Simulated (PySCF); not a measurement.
**PBE on Rn (radon, neutral)**

Configuration: [Rn], closed-shell 1S. Computed with PySCF 2.14 in ANO-RCC-VTZP (8s7p5d3f2g, 93 functions), with the spin-free X2C one-electron Hamiltonian (Gaussian nucleus).

```json
{
 "Total energy": "-23561.78 hartree",
 "One-electron energy": "-32131.05 hartree",
 "Hartree (Coulomb) energy": "8999.87 hartree",
 "Exchange-correlation energy": "-430.59 hartree",
 "⟨S²⟩": "0.0000",
 "⟨L²⟩": "0.000",
 "Sum of ⟨r⟩": "52.11 bohr",
 "Sum of ⟨r²⟩": "76.03 bohr²",
 "Langevin diamagnetic susceptibility": "-60.2 ×10⁻⁶ cm³/mol"
}
```

| shell | electrons | mean orbital energy (eV) | rms radius, mean of both spins (bohr) |
| --- | --- | --- | --- |
| 1s | 2 | -98153.0 | 0.0169 |
| 2s | 2 | -17872.7 | 0.0683 |
| 2p | 6 | -15254.8 | 0.0635 |
| 3s | 2 | -4385.3 | 0.174 |
| 3p | 6 | -3640.6 | 0.178 |
| 3d | 10 | -2883.9 | 0.163 |
| 4s | 2 | -1045.4 | 0.379 |
| 4p | 6 | -799.72 | 0.405 |
| 4d | 10 | -517.89 | 0.428 |
| 4f | 14 | -216.41 | 0.443 |
| 5s | 2 | -200.46 | 0.815 |
| 5p | 6 | -128.31 | 0.921 |
| 5d | 10 | -46.001 | 1.15 |
| 6s | 2 | -21.654 | 1.99 |
| 6p | 6 | -7.739 | 2.65 |

Spin-orbit coupling, which splits the p, d and f shells strongly at this Z, is absent.

Densities and radii are taken from the X2C orbitals without a picture-change correction, which distorts them close to the nucleus.
